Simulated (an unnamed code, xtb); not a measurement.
**Ranking isomers of C3H4ClNOSi**

6 gas-phase structures of C3H4ClNOSi, from a drawn sample of its isomers (lower ones may exist). Each was relaxed with GFN2-xTB:

A. `[SiH3]c1coc(Cl)n1`, a singlet
B. `[SiH3]c1cnc(Cl)o1`, a singlet
C. `[SiH3]c1ncc(Cl)o1`, a singlet
D. `[SiH3]c1nc(Cl)co1`, a singlet
E. `[SiH3]c1ncoc1Cl`, a singlet
F. `[SiH3]c1ocnc1Cl`, a singlet

Which do you expect lowest at r2SCAN-D4/def2-SVP, and how would the others follow?

Calculated order at r2SCAN-D4/def2-SVP: F (0.0), B (0.8), A (2.0), D (2.1), E (2.7), C (3.2) kcal/mol. Less than 1 kcal/mol parts F and B; A and D; D and E; E and C, so the order within those pairs means little.

Energies above the lowest of each column, in kcal/mol; the last columns are at B3LYP-D3(BJ)/def2-SVP geometries:

```csv
structure,GFN2-xTB,HF/STO-3G,r2SCAN-D4/def2-SVP,B3LYP-D3(BJ)/def2-SVP,CCSD(T)/def2-SVP + ΔMP2/def2-TZVPP
F,0.0,0.2,0.0,0.0,0.0
B,1.0,1.9,0.8,1.2,0.6
A,3.0,3.1,2.0,2.2,1.4
D,1.3,0.0,2.1,2.4,2.0
E,3.2,2.6,2.7,2.6,2.1
C,2.6,0.9,3.2,3.3,2.6
```

Every level run on F puts it lowest or level with the lowest. F keeps a small imaginary mode. ΔMP2 is the change of the MP2 energy from the smaller to the larger basis.

Over these structures GFN2-xTB departs from r2SCAN-D4/def2-SVP by 0.5 kcal/mol on average once a common shift is removed. The r2SCAN-D4/def2-SVP energy: about 3.3 s on a shared host (unnamed code).

Hardware for the timed runs behind this: 2 threads of Arm Neoverse V2. The machines were shared with other jobs. The unnamed code was a development build.
